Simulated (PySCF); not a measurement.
# Electron correlation in At (astatine, neutral)

[Xe] 4f14 5d10 6s2 6p5, 2P determinant. Calculation: PySCF 2.14, in def2-QZVPPD with the def2 core potential (60 electrons); a scalar-relativistic core potential. Frozen: 5s2 5p6 5d10; 7 electrons correlated.

MP2 pair energies summed by pair of shells (mhartree):

```tsv
pair	energy	share (%)
6p-6p	-70.18	60.9
6s-6p	-38.44	33.3
6s-6s	-6.67	5.8
```

Total MP2 correlation energy: -115.29 mhartree.

Same-spin part -24.51 and opposite-spin part -90.79 mhartree; SCS-MP2 scales them by 1/3 and 6/5 to -117.11 mhartree.
